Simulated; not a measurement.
Series: bare boron clusters. Gas-phase values, no solvent. Each species was relaxed from one start; no search for lower structures was made at this level. Multiplicities of some members were assumed. Strings in code marks are SMILES.

The vertical ionisation energy (Delta-SCF) from two functionals at the same geometries (PBE0-D3(BJ)/def2-SVP), both: PBE-D3(BJ)/def2-SVPD and B3LYP-D3(BJ)/def2-SVPD. B3LYP has the VWN-RPA correlation part, as in Gaussian.

| species | PBE-D3(BJ)/def2-SVPD (eV) | B3LYP-D3(BJ)/def2-SVPD (eV) |
|---|---|---|
| B7+ (capped hexagon) | 15.02 | 15.07 |
| B12 (quasi-planar) | 8.64 | 8.78 |
| B20 double ring | 7.30 | 7.36 |
| B24 double ring | 7.36 | 7.23 |
| B36 (hexagon with a central hole) | 7.16 | 7.02 |

Over these rows, drawn at random from the members with no instability flagged (it was tested for open shells, ions and some series alone), PBE minus B3LYP-D3(BJ): mean 0.00 eV, from -0.13 eV to +0.13 eV.
